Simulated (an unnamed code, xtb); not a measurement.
**C2H4F3InO: which of two structures lies lower**

Structure X: a singlet given by its coordinates. Structure Y: a singlet given by its coordinates. Both are isolated molecules in the gas phase, relaxed with PBE0-D4/def2-SVP.

X (Å):

```xyz
11

C     0.3309   -3.1526    1.0427
C     0.1184   -2.6286   -0.3510
F    -0.2968   -4.3574    1.1946
F    -3.5174   -2.3593    0.2822
F    -1.8953    0.3626   -0.0972
In   -1.7490   -1.5894   -0.0370
O    -0.2698   -2.2255    1.9020
H    -0.2095   -2.5077    2.8252
H     1.3902   -3.3067    1.3210
H     0.8780   -1.8859   -0.6300
H     0.0948   -3.4387   -1.0894
```

Close contacts (Å): C1–C2 1.50, C1–F3 1.37, C1–In6 2.82, C1–O7 1.40, C2–In6 2.16, F4–In6 1.95, F5–In6 1.96, In6–O7 2.52, C1–H9 1.11, C2–H10 1.10, C2–H11 1.10, O7–H8 0.97.

Y (Å):

```yaml
atoms:
  - { symbol: C, position_ang: [-0.4807, -4.1425, 0.7044] }
  - { symbol: C, position_ang: [0.1410, -2.8047, 0.9693] }
  - { symbol: F, position_ang: [0.3206, -2.1586, -0.3862] }
  - { symbol: F, position_ang: [-2.6728, -0.5093, -0.6639] }
  - { symbol: F, position_ang: [0.0304, 1.1965, 0.3951] }
  - { symbol: In, position_ang: [-1.0023, -0.4433, 0.3219] }
  - { symbol: O, position_ang: [-0.6090, -1.9415, 1.6590] }
  - { symbol: H, position_ang: [-0.6109, -4.6597, 1.6659] }
  - { symbol: H, position_ang: [0.1562, -4.7568, 0.0536] }
  - { symbol: H, position_ang: [-1.4703, -4.0119, 0.2439] }
  - { symbol: H, position_ang: [1.1875, -2.8673, 1.3227] }
```

Close contacts (Å): C1–C2 1.50, C2–F3 1.51, C2–In6 2.70, C2–O7 1.34, F3–In6 2.28, F4–In6 1.94, F5–In6 1.94, In6–O7 2.05, C1–H8 1.10, C1–H9 1.10, C1–H10 1.10, C2–H11 1.11.

Problem. Estimate which is lower in electronic energy at CCSD(T)/def2-SVP + ΔMP2/def2-TZVPP, and by roughly how much.

Solution. The CCSD(T)/def2-SVP + ΔMP2/def2-TZVPP calculation puts structure Y lower, by 17.1 kJ/mol.

The same difference at several levels:

| level | geometry | E(Y) − E(X) (kJ/mol) | departure from the last row (kJ/mol) | job, with rough time for the two |
| --- | --- | --- | --- | --- |
| PBE0-D4/def2-SVP | PBE0-D4/def2-SVP | −15.7 | +1.4 | optimisation, 2.7 min |
| HF/def2-SVP | PBE0-D4/def2-SVP | −33.8 | −16.7 | part of the CCSD(T) run |
| MP2/def2-SVP | PBE0-D4/def2-SVP | −38.1 | −21.0 | part of the CCSD(T) run |
| CCSD(T)/def2-SVP | PBE0-D4/def2-SVP | −35.8 | −18.6 | single point |
| CCSD(T)/def2-SVP + ΔMP2/def2-TZVPP | PBE0-D4/def2-SVP | −17.1 |  | single point, 3 min |

None of the levels shown reverses the order. The largest departure from CCSD(T)/def2-SVP + ΔMP2/def2-TZVPP is that of MP2/def2-SVP, 21.0 kJ/mol. Levels run at GFN2-xTB geometries aren't shown. The last row adds to CCSD(T) the change of the MP2 difference between the two basis sets, here +18.6 kJ/mol, a large step that makes the value less sure.

With thermal terms from frequencies at re-optimised GFN2-xTB minima (ideal gas, soft modes damped towards free rotors, one conformer each, 298.15 K, 1 atm): on the last row, ΔE + ΔZPE = −16.5, ΔH = −16.1, ΔG = −16.6 kJ/mol.

The correlated steps freeze 10 core orbitals; the filled d shell of In is correlated, in a basis made for valence electrons. Atoms past krypton carry core potentials in the def2 sets and no spin–orbit term is included. Programs: unnamed code, xtb 6.7.1; the last row on 2 threads of Arm Neoverse V1 on a shared host.
